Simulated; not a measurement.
`C=[C](F)[GaH][AlH2]` and `C=C(F)NC` differ in one atom or group.

PBE0-D4/def2-TZVP geometries, multiplicity 1. Each molecule was computed in one conformer, which needn't be the lowest.

Scalar relativity is left out up to krypton.

```json
{"property": "HOMO energy (B3LYP/def2-TZVPP) / eV", "`C=[C](F)[GaH][AlH2]`": "-6.94"}
{"property": "LUMO energy (B3LYP/def2-TZVPP) / eV", "`C=[C](F)[GaH][AlH2]`": "-2.42"}
{"property": "size of the dipole moment (B3LYP/def2-TZVPP) / D", "`C=[C](F)[GaH][AlH2]`": "1.13"}
{"property": "HOMO–LUMO gap (ωB97M-V/def2-TZVPP) / eV", "`C=[C](F)[GaH][AlH2]`": "8.67"}
{"property": "HOMO–LUMO gap (B3LYP/def2-TZVPP) / eV", "`C=[C](F)[GaH][AlH2]`": "4.53"}
{"property": "HOMO–LUMO gap (PBE0/def2-TZVPP) / eV", "`C=[C](F)[GaH][AlH2]`": "4.93"}
```

**Question.** Give the same properties after the change, and the shifts. (Best estimate.)

**Answer.** The program gave:
```
                                        property  `C=C(F)NC`  shift
             HOMO energy (B3LYP/def2-TZVPP) / eV       -6.00   0.94
             LUMO energy (B3LYP/def2-TZVPP) / eV        0.56   2.98
size of the dipole moment (B3LYP/def2-TZVPP) / D        2.29   1.16
         HOMO–LUMO gap (ωB97M-V/def2-TZVPP) / eV       10.83   2.16
           HOMO–LUMO gap (B3LYP/def2-TZVPP) / eV        6.56   2.03
            HOMO–LUMO gap (PBE0/def2-TZVPP) / eV        7.09   2.16
```

With PBE0 the HOMO rises by 0.93 eV and the LUMO rises by 3.09 eV, so the gap widens by about 2.16 eV. PBE moves the HOMO by 1.07 eV and ωB97M-V by 0.71 eV. The zero-point energy changes by 94.5 kJ/mol with +3 modes. Dipoles are sizes alone; their direction can turn.

Positive LUMOs are unbound, so they and the gaps depend on the basis.

B3LYP here is the variant with VWN-RPA as its local correlation; programs differ in this.

Wall times of runs on species here (10 to 11 atoms): PBE0-D4/def2-TZVPP single point (2 runs), 2.2 to 5.5 s each; B97M-V/def2-TZVPP single point (2 runs), 7.5 to 13 s each; wB97M-V/def2-TZVPP single point (2 runs), 8.5 to 18 s each; PBE0-D4/def2-TZVP relaxation (2 runs), 26 s to 2.4 min each; PBE0-D4/def2-TZVP vibrational analysis (2 runs), 1.9 to 4.3 min each. They ran on 4 threads of Arm Neoverse V1 (where recorded). Some hosts were shared, so the times are rough. The program was a development build.
